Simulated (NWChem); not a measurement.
Molecule: CH$_{5}$AlCl$_{2}$O; SMILES of its parts O.[CH3][Al]([Cl])[Cl]

```xyz
10

Al    -0.3773     0.1169     0.0000
Cl     0.7817     0.3597    -1.8100
Cl     0.7817     0.3597     1.8100
C     -2.2700     0.5592     0.0000
H     -2.7823     0.1594    -0.8992
H     -2.7823     0.1594     0.8992
H     -2.4123     1.6600     0.0000
O     -0.1238    -1.8811     0.0000
H      0.4567    -2.0175     0.7844
H      0.4567    -2.0175    -0.7844
```
Atoms are numbered in this order, from 1.

Results from NWChem. Pople sets run with spherical d functions. Coordinates come from a PBE-D3(BJ)/def2-SVP optimisation.

Order these runs by computing time, cheapest first, and give rough ratios: PBE/STO-3G; PBE/6-31G*; PBE/def2-TZVPD.

PBE/STO-3G (1), PBE/6-31G* (4), PBE/def2-TZVPD (40). Ratios are rough, from one shared machine; the cheapest took about 4 core-seconds (a rough figure). What differs between the cheapest and the dearest: highest occupied level (eV) -4.36 → -7.09; orbital gap (eV) 7.74 → 5.41; dipole (D) 4.40 → 3.25.
